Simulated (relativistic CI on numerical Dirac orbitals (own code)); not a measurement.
**Sensitivity of the levels of Rf⁸²⁺ to α and to the nuclear radius**

Calculated at this level of theory: Dirac-Coulomb-Breit CI, KLI orbitals optimised for each configuration, derivatives by finite differences, unscaled Slater integrals, QED left out (own radial code, finite nucleus).

Configuration list (outside the closed core [Ne] 3s2): 3p6 3d4, 3p5 3d5, 3p4 3d6, 3p6 3d3 4p, 3p6 3d2 4s2, 3p6 3d2 4s 4p. Levels of other configurations are missing.

With x = (α/α₀)² − 1 an excitation energy changes as ω = ω₀ + qx; K = 2q/ω₀ is the relative enhancement. Terms are leading LS components, so labels can repeat. The field-shift factor is F = δν/δ⟨r²⟩ for the transition from the lowest level.

Lowest level 3p6 3d4 3P_0.

| Level | ω₀ (cm⁻¹) | q (cm⁻¹) | K | F (GHz/fm²) |
| --- | --- | --- | --- | --- |
| 3p6 3d4 5D_1 | 2772515 | 3.002e+06 | 2.17 | 451 |
| 3p6 3d4 1G_4 | 2897173 | 2.956e+06 | 2.04 | 453 |
| 3p6 3d4 1D_2 | 2973725 | 2.994e+06 | 2.01 | 457 |
| 3p6 3d4 3F_3 | 3009333 | 2.99e+06 | 1.99 | 459 |
| 3p6 3d4 5D_2 | 5639553 | 5.999e+06 | 2.13 | 905 |
| 3p6 3d4 5D_0 | 5657299 | 6.017e+06 | 2.13 | 909 |
| 3p6 3d4 3H_4 | 5671867 | 5.974e+06 | 2.11 | 906 |
| 3p6 3d4 5D_3 | 5711368 | 5.995e+06 | 2.1 | 908 |
| 3p6 3d4 3H_5 | 5723865 | 5.947e+06 | 2.08 | 906 |
| 3p6 3d4 1I_6 | 5743614 | 5.916e+06 | 2.06 | 906 |
| 3p6 3d4 3D_1 | 5835898 | 6.008e+06 | 2.06 | 913 |
| 3p6 3d4 3F_3 | 5840221 | 5.974e+06 | 2.05 | 911 |
| 3p6 3d4 3G_4 | 5847268 | 5.958e+06 | 2.04 | 911 |

At this charge energies of transitions that change n are usually good to better than 1 %, and those within a shell (Δn = 0) to a few per cent.
